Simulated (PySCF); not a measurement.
# From computed data to an observable: dipole moment from atomic charges

In(F)(OH)2(SH2) (FH4InO2S), SMILES S.[OH][In]([OH])[F] (of its parts, which are bonded in the computed structure), neutral, multiplicity 1. Atoms are numbered in the order given.

```xyz
9

In     0.3636     0.2911     0.0594
F      1.7942    -0.1825    -1.2187
O      0.2725    -0.8421     1.7407
H      1.1366    -1.1625     2.0351
O     -0.4821     2.1057    -0.0197
H     -0.1557     2.5965    -0.7878
S     -1.8302    -1.3715    -0.4848
H     -1.3171    -1.7546     0.7255
H     -2.6689    -0.4660     0.0736
```
Charge 0, spin multiplicity 1.

Geometry: B3LYP-D3(BJ)/def2-SVP. The def2 effective core potentials stand for the cores of In; spin–orbit coupling is left out. Other conformers were not sampled.

Charges (e) from PySCF with r2SCAN/def2-TZVP:

```csv
atom,Mulliken,ESP fit
In1,1.035,1.067
F2,-0.497,-0.502
O3,-0.710,-0.777
H4,0.321,0.389
O5,-0.659,-0.753
H6,0.315,0.373
S7,-0.270,-0.195
H8,0.255,0.199
H9,0.209,0.199
```

The dipole moment of the full density is 2.09 D.

Problem. What dipole moment does each set of point charges give, and which comes closer to that of the density?

Solution. 
μ = Σ q r, and 1 e Å = 4.8032 D.
Mulliken: Σ q r = (-0.475, -0.128, 0.181) e Å, |μ| = 2.52 D.
ESP fit: Σ q r = (-0.414, -0.187, 0.089) e Å, |μ| = 2.22 D.
ESP fit comes closer in size. Point charges leave out the atoms' own dipoles (lone pairs, polarised bonds); fits to the potential absorb them, partitions of the density don't.
